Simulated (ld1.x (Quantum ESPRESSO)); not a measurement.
Am ultrasoft: all-electron and pseudo phase curves

```json
{
  "Element": "Am (Z = 95)",
  "Generator": "ld1.x (Quantum ESPRESSO) 7.5",
  "Type": "ultrasoft",
  "Functional": "PBE",
  "Relativity": "scalar-relativistic",
  "Frozen core": "[Xe] 4f14 5d10 6s2",
  "Valence charge": "15",
  "Reference configuration": "5f7 6p6 6d0 7s0.5 7p0 (charge +1.5)",
  "Partial waves": "7s (bound): rcut 2.70, rcutus 3.60 bohr; 7s channel at -0.15 Ry: rcut 2.70, rcutus 3.60 bohr; 6p (bound): rcut 2.25, rcutus 2.70 bohr; 7p (bound, empty): rcut 2.25, rcutus 2.70 bohr; 6d (bound, empty): rcut 3.55, rcutus 4.20 bohr; 6d channel at 4.1 Ry: rcut 3.55, rcutus 4.20 bohr; 5f (bound): rcut 0.85, rcutus 1.10 bohr; 5f channel at 2.45 Ry: rcut 0.85, rcutus 1.10 bohr",
  "Local potential": "all-electron potential smoothed inside 3.00 bohr (lloc = -1)",
  "Core correction": "a·sin(br)/r model core inside 1.00 bohr",
  "Augmentation charge": "built from norm-conserving waves at rcut, not smoothed further"
}
```

The phase is arctan(r·u′/u) with u = r·R(r), unwrapped; energies in Ry, scanned from -4 to 5 Ry. A pole is an energy at which the radial function vanishes at the test radius. The pseudo phase is shifted by a multiple of π to meet the all-electron one at the reference energy, and phase errors are pseudo minus all-electron; the curves can meet again beyond the range given. Levels narrower than the energy grid can be missing from the lists of poles. n/a: not evaluated, since a narrow level or a reset projector energy made the automatic matching unsafe.

```
channel  radius (bohr)  reference energy (Ry)  poles, all-electron      poles, pseudo  unbroken range about the reference energy with phases within 0.05 rad  phase error 1 Ry above the reference energy (rad)
      s           4.55                  -0.87          -0.53, 2.29        -0.53, 2.31                                                              below 3.6                                             +0.001
      p           4.55                  -0.55           0.24, 3.38               0.73                                                                    n/a                                                n/a
      d           4.55                  -0.72          -0.59, 1.52        -0.61, 1.08                                                           -0.8 to -0.5                                             -1.558
      f           4.55                  -0.91    -0.90, 0.93, 3.54  -0.90, 0.93, 3.54                                                        the whole range                                             +0.008
```

An occupied level of the Bessel-basis test differs from the generator's by 0.28 Ry, so cutoffs and ghosts were not judged.

Phases in the s channel:

```csv
E (Ry),all-electron,pseudo
-4.00,1.446,1.445
-3.76,1.440,1.440
-3.52,1.434,1.434
-3.28,1.427,1.427
-3.04,1.419,1.419
-2.80,1.409,1.409
-2.56,1.397,1.396
-2.32,1.381,1.381
-2.08,1.360,1.359
-1.84,1.329,1.329
-1.60,1.278,1.278
-1.36,1.171,1.171
-1.12,0.774,0.773
-0.88,-1.040,-1.040
-0.64,-1.498,-1.498
-0.40,-1.628,-1.628
-0.16,-1.711,-1.711
0.08,-1.800,-1.800
0.32,-1.946,-1.944
0.56,-2.341,-2.328
0.80,-3.617,-3.578
1.04,-4.303,-4.289
1.28,-4.499,-4.492
1.52,-4.588,-4.583
1.76,-4.641,-4.637
2.00,-4.677,-4.674
2.24,-4.707,-4.704
2.48,-4.732,-4.730
2.72,-4.757,-4.756
2.96,-4.784,-4.785
3.20,-4.816,-4.822
3.44,-4.859,-4.878
3.68,-4.931,-4.998
3.92,-5.085,-5.488
4.16,-5.650,-7.261
4.40,-7.118,-7.633
4.64,-7.539,-7.738
4.88,-7.667,-7.790
```

The run behind this needed 1.2 s of wall time on one thread (processor not recorded).
